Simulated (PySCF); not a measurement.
Unknown compound

Molecular formula: C3H10BNO2Si2. Simulated spectra:

$^{1}$H NMR (400 MHz, computed): δ 7.93 (d, 2H), 5.62 (t, 1H), 4.57 (s, 6H), 4.14 (br, 1H).

$^{13}$C{$^{1}$H} NMR (computed): δ 182.1 (CH), 106.4 (CH).

Level of theory: geometry: PBE0-D3(BJ)/def2-SVP, σ from GIAO-PBE0/pcSseg-1, in PySCF 2.14.0 with density-fitted response routines (one averaged value for each set of equivalent atoms, single conformer, no solvent model, non-relativistic).

References, each an isolated molecule treated in the same way: $^{1}$H (σref 31.27), $^{13}$C (σref 184.41) vs TMS.

Problem. Propose a structure and justify it.

Solution. 
2 carbon signals for 3 carbons: some carbons are equivalent by symmetry or fast rotation. Carbon types of the structure: 3 × CH, leaving 7 H on heteroatoms. δC 182.1: alkene carbon bearing oxygen; an sp2 carbon further deshielded by the attached heteroatom. δC 106.4: β carbon of an enol-ether or enamine type C=C; the O or N lone pair pushes π density onto this β carbon and shields it. δH 7.93: hydrogen on an alkene carbon bearing oxygen; a vinylic proton, deshielded by the sp2 carbon and the C=C anisotropy. δH 5.62: hydrogen on a β carbon of an enol-ether or enamine type C=C; olefinic region. δH 4.57: hydrogen on a silicon bonded to N. δH 4.14: hydrogen on a boron bonded to N, 2 O, in a 6-membered ring.

The compound is SMILES [SiH3]N([SiH3])[B@H-]1OC=CC=[O+]1.

The shifts were computed for this structure.

Hydrogens on boron are broadened and split by $^{11}$B (spin 3/2, 80 %) and 10B (spin 3). Shifts are as computed. Against solution values, carbons near 30 ppm lie about +2 ppm off and those near 130 ppm about +5 ppm. Of 1309 compounds with measured shifts, 239 miss one by over three times the rms of a fit or turn the order of signals round; such compounds aren't used in these exercises. Multiplicities follow the n + 1 count of equivalent neighbours, as no J values were calculated; m marks all less simple cases, F and P coupling included.

Cost: the PBE0/pcSseg-1 NMR shielding run behind this (19 atoms in its input) took 2 min of wall time on one thread of Intel Xeon at 2.5 GHz, with a peak memory of 1 GiB. The host was shared with other jobs, which can slow a run.
